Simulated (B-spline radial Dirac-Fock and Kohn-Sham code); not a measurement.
# Scattering functions of Np³³⁺

System: Np³³⁺ in the configuration [Kr] 4d10 4f14.

Method: Dirac-Fock densities. Computed with an atomic code on a B-spline grid. f₀ is the Fourier transform of the spherical electron density, S the Waller-Hartree incoherent function, and s = sin θ/λ.

| s (Å⁻¹) | f₀ | S |
| --- | --- | --- |
| 0 | 60.000 | 0.000 |
| 0.05 | 59.916 | 0.059 |
| 0.1 | 59.667 | 0.233 |
| 0.15 | 59.254 | 0.521 |
| 0.2 | 58.683 | 0.917 |
| 0.25 | 57.961 | 1.415 |
| 0.3 | 57.096 | 2.005 |
| 0.35 | 56.098 | 2.680 |
| 0.4 | 54.979 | 3.429 |
| 0.45 | 53.751 | 4.241 |
| 0.5 | 52.427 | 5.106 |
| 0.6 | 49.546 | 6.953 |
| 0.7 | 46.449 | 8.892 |
| 0.8 | 43.246 | 10.858 |
| 0.9 | 40.038 | 12.802 |
| 1 | 36.913 | 14.690 |
| 1.1 | 33.940 | 16.504 |
| 1.2 | 31.173 | 18.234 |
| 1.4 | 26.375 | 21.449 |
| 1.6 | 22.610 | 24.376 |
| 1.8 | 19.787 | 27.075 |
| 2 | 17.719 | 29.585 |
| 2.5 | 14.530 | 35.095 |
| 3 | 12.431 | 39.462 |
| 3.5 | 10.554 | 42.773 |
| 4 | 8.862 | 45.299 |
| 5 | 6.449 | 48.929 |
| 6 | 5.214 | 51.446 |

f₀ starts at the number of electrons, 60, and has fallen to half at s ≈ 1.25 Å⁻¹. The sum of ⟨r²⟩ over the electrons is 4.540 bohr².
